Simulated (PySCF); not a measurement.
# Excited states of Rn (radon, neutral)

Ground state [Rn], ¹S. All numbers are calculated (PySCF 2.14, the spin-free X2C one-electron Hamiltonian (Gaussian nucleus), in x2c-TZVPall with one added diffuse shell each of s, p, d, f type (12s8p7d4f, 99 functions)). Vertical excitation energies in eV without spin-orbit coupling; excited terms of each kind are numbered among those the solver found. Frozen: [Xe] 4f14.

| term | leading excitation | EOM-EE-CCSD |
| --- | --- | --- |
| 1 3P° | 6p → s | 8.446 |
| 1 1P° | 6p → s | 8.983 |
| 1 3S | 6p → p | 9.291 |
| 1 3D | 6p → p | 9.601 |
| 1 1D | 6p → p | 9.691 |
| 1 1P | 6p → p | 9.797 |
| 1 3P | 6p → p | 9.803 |
| 2 3P° | 6p → d | 10.073 |
| 1 1S | 6p → p | 10.167 |
| 1 3F° | 6p → d | 10.290 |
| 1 1F° | 6p → d | 10.727 |
| 1 1D° | 6p → d | 10.773 |

The spin-orbit splitting of the hole, absent here, rivals or exceeds the spacing of these terms, so the LS terms are model states.

Only the lower part of the computed list is shown. The solver can miss terms. Rydberg members are limited by the diffuse functions of the basis.

The PySCF run behind this took 2.3 min of wall time on one thread of Arm Neoverse V1. The host was shared with other jobs.
